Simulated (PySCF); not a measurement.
## Finite-field polarisability of Cu⁻ (copper, charge -1)

[Ar] 3d10 4s2, closed-shell 1S. Computed with PySCF 2.14 in aug-cc-pVTZ-DK (8s7p5d3f2g, 93 functions), with the spin-free X2C one-electron Hamiltonian (Gaussian nucleus). Frozen: [Ar]. Energy changes in a uniform field (μhartree):

```tsv
axis	F (au)	HF	MP2	CCSD	CCSD(T)
x	0.00072	-100.299	-40.467	-60.305	-52.657
x	0.00144	-401.025	-162.700	-241.567	-211.035
```

(1) Derive α along x at CCSD(T) from the two fields.

(2) And the mean polarisability at each level?

The polarisability of an anion needs two sets of diffuse s and p functions; this basis lacks them, so these values show the method and not the converged property.

Answers

(1) With ΔE = −αF²/2 − γF⁴/24, α = −(16 ΔE(F) − ΔE(2F))/(6F²) = 203.0 bohr³.

(2) HF 387.0, MP2 155.9, CCSD 232.5, CCSD(T) 203.0 bohr³.
